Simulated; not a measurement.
Reactions of C2H6AlB (`[AlH2][B]1CC1`).

Isolated molecules relaxed with PBE0-D4/def2-TZVP; ΔE leaves out vibrations. CCSD(T)/CBS adds triple-zeta CCSD(T) − MP2 to the extrapolated MP2 energy (def2 sets, frozen cores). This one scheme is used for every species. def2 core potentials past Kr. For Br, Sn outer-core shells are correlated without core-valence functions, which leaves a few kJ/mol of doubt a bond. Scalar relativity is left out up to krypton. Each species was taken in one conformer, which may not be the lowest. Close contacts that the SMILES don't draw, and that count in the energies: Al···F 2.07 Å in `CC(F)[BH][AlH2]`.

```csv
reaction,CCSD/CBS(def2) (eV),HF/CBS(def2) (eV)
`[AlH2][B]1CC1` + `[CH3][SnH]([CH3])[CH3]` → `[CH3][SnH]([CH3])[AlH2]` + `CB1CC1`,-0.61,-0.68
`[AlH2][B]1CC1` + `F[SiH2]BC[SiH3]` → `FB1CC1` + `[AlH2][SiH2]BC[SiH3]`,-0.06,0.06
`[AlH2][B]1CC1` + CH₄ → `CB1CC1` + `[AlH3]`,0.01,-0.07
`[AlH2][B]1CC1` + `BNCS` → `BB1CC1` + `[AlH2][NH]CS`,0.28,0.29
`[AlH2][B]1CC1` + H–F → `FB1CC1` + `[AlH3]`,-1.17,-1.46
`[AlH2][B]1CC1` + `CBC(C)F` → `CC(F)[BH][AlH2]` + `CB1CC1`,0.11,0.19
`[AlH2][B]1CC1` + HBr → `BrB1CC1` + `[AlH3]`,-0.78,-0.83
`[AlH2][B]1CC1` → `B[C](=C)[AlH2]`,-0.50,-0.78
`[AlH2][B]1CC1` + HCl → `ClB1CC1` + `[AlH3]`,-0.81,-0.92
```

Question: Give the CCSD(T)/CBS values in the same order. (Best estimate.)

Answer: the program gave: -0.59, -0.10, 0.03, 0.28, -1.15, 0.08, -0.78, -0.52, -0.82 eV.

Largest T1 diagnostic: 0.014, for `[AlH2][SiH2]BC[SiH3]`.

Wall times of runs on species here (2 to 15 atoms): PBE0-D4/def2-TZVP relaxation (20 runs), 0.65 s to 2 min each; PBE0-D4/def2-TZVP vibrational analysis (16 runs), 1.2 s to 3.5 min each. They ran on 2 to 4 threads of various AMD EPYC, Arm Neoverse and Intel Xeon processors (where recorded). Some hosts were shared, so the times are rough. The program was a development build.
